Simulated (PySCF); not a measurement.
**Computed structure and properties of [Pb(CN)3]+**

System: [Pb(CN)3]+ (singlet); start: template (C2v). Method: PySCF 2.14.0, RKS r2SCAN, Pb def2-SVP with ECP60, C def2-SVP, N def2-SVP; non-relativistic Hamiltonian with scalar-relativistic core potentials where named; density fitting; no spin-orbit coupling.

Input of the relaxation:

```python
mol = gto.M(atom='''
Pb    -0.25596     0.00000     0.00000
C     -0.25596     0.00000     2.18500
N     -0.25596     0.00000     3.35500
C     -0.25596    -0.00000    -2.18500
N     -0.25596    -0.00000    -3.35500
C      1.92904     0.00000     0.00000
N      3.09904     0.00000     0.00000''',
    basis={'Pb': 'def2-SVP', 'C': 'def2-SVP', 'N': 'def2-SVP'},
    ecp={'Pb': 'def2-SVP'},
    charge=1, spin=0)
mf = dft.RKS(mol, xc='R2SCAN')
mf.grids.atom_grid = (50, 194)
mf = mf.density_fit()  # fitting sets: Pb def2-universal-JKFIT, C def2-universal-JKFIT, N def2-universal-JKFIT
mf.conv_tol = 1e-08; mf.max_cycle = 55
mf.kernel(dm0)  # dm0: converged density of the start geometry
# quasi-Newton relaxation in Cartesian coordinates to a largest gradient under 0.00045 Eh/bohr, steps kept in the point group
```

Run from Python with OMP_NUM_THREADS=2; the lines above give its settings. Where DIIS fails, smearing, a level shift and second-order steps follow.
It took 85 s on 2 threads of Arm Neoverse V2, with other jobs on the host, from the converged density of the start.

Course of the relaxation:

```tsv
step	energy above end (eV)	largest force component within the symmetry (eV/Å)
0	1.0428	1.837
1	0.7271	1.336
2	0.3545	0.929
3	0.2139	0.760
4	0.1474	0.749
5	0.1041	0.393
6	0.0824	1.432
7	0.0628	0.732
12	0.0027	0.259
13	0.0015	0.099
14	0.0006	0.070
15	0.0002	0.100
16	0.0000	0.036
17	0.0000	0.005
```
(The steps between are left out.)

Relaxed geometry (D3h):

```xyz
7

Pb    0.5401    0.0000    0.0000
C    -0.5308    0.0000    1.8438
N    -1.1213    0.0000    2.8517
C    -0.5308    0.0000   -1.8438
N    -1.1213    0.0000   -2.8517
C     2.6722    0.0000    0.0000
N     3.8403    0.0000    0.0000
```

| contact | Å |
| --- | --- |
| Pb1–C2 (CN) | 2.132 |
| Pb1–C4 (CN) | 2.132 |
| Pb1–C6 (CN) | 2.132 |

On the finer grid (75, 302):

| Quantity | Value |
| --- | --- |
| HOMO | -14.61 eV |
| LUMO | -10.92 eV |
| Dipole about the centre of mass | 0.02 D |
| Set of Mulliken populations of Pb1 outside the core potential | s 3.30, p 7.35, d 10.14 |
| D3(BJ) dispersion energy (not in the energies) | -0.057 eV |

```
atom  Mulliken (e)  Löwdin (e)  spin (e)
 Pb1          1.20        1.07      0.00
  C2         -0.23       -0.16      0.00
  N3          0.16        0.13      0.00
  C4         -0.23       -0.16      0.00
  N5          0.16        0.13      0.00
  C6         -0.23       -0.16      0.00
  N7          0.16        0.13      0.00
```

No frequency check is given for this geometry.

Taking off one CN (charge -1, singlet; the rest: singlet) in vacuum, both parts rigid, costs 15.74 eV; the small basis without counterpoise inflates it. Most of it is the attraction of opposite charges; other ways to part are cheaper, and one spin state was tried for the rest.

Rigid scan of CN along the line from its metal:

distance to C2 (Å), energy (eV) and a bar:
```
     1.83      1.039 ###########
     1.93      0.393 ####
     2.03      0.084 #
     2.13      0.000 
     2.23      0.061 #
     2.33      0.215 ##
     2.53      0.658 #######
     2.83      1.386 ###############
     3.23      2.189 #######################
     3.73      2.828 ##############################
```

One start shape was tried, so this needn't be the lowest isomer.
